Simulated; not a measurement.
Species: C32 fullerene with 15 fused pentagon pairs (ring spiral 1 2 3 5 7 9 10 12 14 16 17 18) `c12c3c4c5c1c1c6c2c2c3c3c7c8c9c%10c%11c%12c%13c%10c%10c9c3c4c%10c5c%13c1c%12c6c(c%118)c27`, charge 0, multiplicity 1, gas phase. Level: PBE-D3(BJ)/def2-SVP // GFN2-xTB. The geometry has D3 symmetry (within 0.05 Å) and had no frequency check at the DFT level, so a distortion to lower symmetry isn't ruled out. 1 Ha = 27.2114 eV.

```csv
state (all at the geometry of the parent),total energy (Ha)
"parent, N electrons",-1216.71218
N − 1 electrons,-1216.42232
N + 1 electrons,-1216.80518
```

The Kohn–Sham HOMO–LUMO gap of the parent is 1.38 eV, and the atom farthest from the centroid lies 2.8 Å from it.

Question: Work out the vertical ionisation energy, the vertical electron affinity and the fundamental gap. Read what the fundamental gap exceeds the Kohn–Sham gap by as a charging energy e²/C, and give C and the radius of a conducting sphere of that capacitance.

Answer: IE = E(N − 1) − E(N) = 0.28986 Ha = 7.89 eV. EA = E(N) − E(N + 1) = 0.09300 Ha = 2.53 eV. Both are measured against an electron at rest far away. Fundamental gap IE − EA = 5.36 eV. The basis has no diffuse functions, which puts the anion too high, so the affinity is too small and the gap too large. Charging energy U = 5.36 − 1.38 = 3.98 eV. C = e²/U = 0.1602 aF·eV / 3.98 eV = 0.040 aF. A sphere has C = 4πε₀R, so R = 14.40 eV·Å / U = 3.6 Å, against 2.8 Å to the farthest nucleus. The reading is a model: it holds as far as a semilocal functional adds the electron as a classical charge, and a dielectric around the species lowers U.
